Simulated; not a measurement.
Calculated with an electronic-structure code (gas phase, PBE0-D4/def2-TZVP geometries, no zero-point term in ΔE). CBS: MP2 limit from def2 TZ/QZ plus the TZ coupled-cluster correction, frozen cores. This one scheme is used for every species. DFT in def2-TZVPP. Scalar relativity is left out up to krypton.

Reaction (formal exchange of groups at a Zn–C bond): `F[CH2][ZnH]` + `CCl` → `Cl[CH2][ZnH]` + `CF`

```csv
species,r2SCAN-D4 energy (Eh)
`F[CH2][ZnH]`,-1919.08768
`CCl`,-500.08028
`Cl[CH2][ZnH]`,-2279.44184
`CF`,-139.73237
```

Q: Work out ΔE.

A: ΔE = (-2279.44184) + (-139.73237) − (-1919.08768) − (-500.08028) = -0.00625 Eh = -0.17 eV. CCSD(T)/CBS gives -0.20 eV.

Largest T1 diagnostic among the species: 0.014.

From BLYP to BHLYP (50 % exact exchange), in def2-TZVPP and without D4, ΔE moves by −0.06 eV. Leaving LDA and LC-ωPBE aside and taking each functional with its dispersion term where it has one, the values, not all of them listed here, spread over 0.07 eV, from PBE-QIDH to BLYP-D4.

Wall times of runs on species here (5 to 6 atoms): BLYP-D4/def2-TZVPP single point (4 runs), 0.55 to 2 s each; PBE0-D4/def2-TZVP vibrational analysis (4 runs), 7.5 to 59 s each. They ran on 2 threads of Arm Neoverse V2 or Intel Xeon Platinum 8175M (where recorded). Some hosts were shared, and the program was a development build.
